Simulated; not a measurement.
The numbers below are computed, except where a source is named.
Pu82+, 12 electrons, occupied as [Ne] 3s2. Code: a radial shooting solver on a logarithmic mesh with Libxc functionals. Model: scalar-relativistic Kohn-Sham, LDA (Slater exchange, VWN5 correlation), spin-polarised, spherical densities, finite nucleus; Fermi nuclear charge, rms radius 5.8948 fm.

Unscreened Slater integrals over Kohn-Sham orbitals (hartree). They are taken over the spin-up orbitals.

F0(3s,3s): 6.7437
F0(3s,2p): 8.7825
G1(3s,2p): 0.95441
F0(3s,2s): 8.6888
G0(3s,2s): 0.77914
F0(3s,1s): 10.364
G0(3s,1s): 0.60344
F0(2p,2p): 17.809
F2(2p,2p): 8.3662
F0(2p,2s): 16.991
G1(2p,2s): 9.9048
F0(2p,1s): 24.428
G1(2p,1s): 4.5916
F0(2s,2s): 16.523
F0(2s,1s): 23.703
G0(2s,1s): 2.5897
F0(1s,1s): 72.764

The calculation behind this took 0.1 s (wall time) on one thread (processor not recorded).
